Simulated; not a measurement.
Reactions of `O[PH][SbH2]`.

Calculated with an electronic-structure code (gas phase, PBE0-D4/def2-TZVP geometries, no zero-point term in ΔE). CCSD(T)/CBS is the MP2 limit (def2-TZVPP, def2-QZVPP) plus CCSD(T) − MP2 in def2-TZVPP, frozen cores. DFT in def2-TZVPP. B3LYP here is the variant with VWN-RPA as its local correlation; programs differ in this. Elements past krypton have def2 core potentials. For Sb outer-core shells are correlated without core-valence functions, which leaves a few kJ/mol of doubt a bond. Each species was taken in one conformer, which may not be the lowest.

```
                                                                             reaction  CCSD(T)/CBS(def2) (kcal/mol)
                                        `O[PH][SbH2]` + `CBO` → `C[BH][SbH2]` + `OPO`                             ?
                                `O[PH][SbH2]` + disilane → `OP[SiH2][SiH3]` + stibine                           4.9
`O[PH][SbH2]` + `[NH2][Al]([F])[O][SiH3]` → `[NH2][Al]([F])[PH]O` + `[SiH3][O][SbH2]`                          37.5
                             `O[PH][SbH2]` + `C[SiH](O)O` → `C[SiH](O)[SbH2]` + `OPO`                          18.6
                           `O[PH][SbH2]` + `CC[SiH2]C` → `CC[SiH2]PO` + `[CH3][SbH2]`                           9.7
                        `O[PH][SbH2]` + `[BH2][AlH][OH]` → `[BH2][AlH][SbH2]` + `OPO`                             ?
```

(1) Fill in the missing values. (Estimate.)

Largest T1 diagnostic: 0.014, for `O[PH][SbH2]`.

Answers

(1) Computed: `O[PH][SbH2]` + `CBO` → `C[BH][SbH2]` + `OPO`: +29.7 kcal/mol; `O[PH][SbH2]` + `[BH2][AlH][OH]` → `[BH2][AlH][SbH2]` + `OPO`: +14.4 kcal/mol.

Wall-clock times of runs on species here (4 to 14 atoms): PBE0-D4/def2-TZVPP single point (17 runs), 0.35 to 13 s each; MP2/def2-QZVPP single point (16 runs), 6 to 59 s each; PBE0-D4/def2-TZVP relaxation (17 runs), 1.9 s to 2 min each; PBE0-D4/def2-TZVP vibrational analysis (14 runs), 3.5 s to 5.1 min each. They ran on 2 to 4 threads of various AMD EPYC, Arm Neoverse and Intel Xeon processors (where recorded). Some hosts were shared, and the program was a development build.
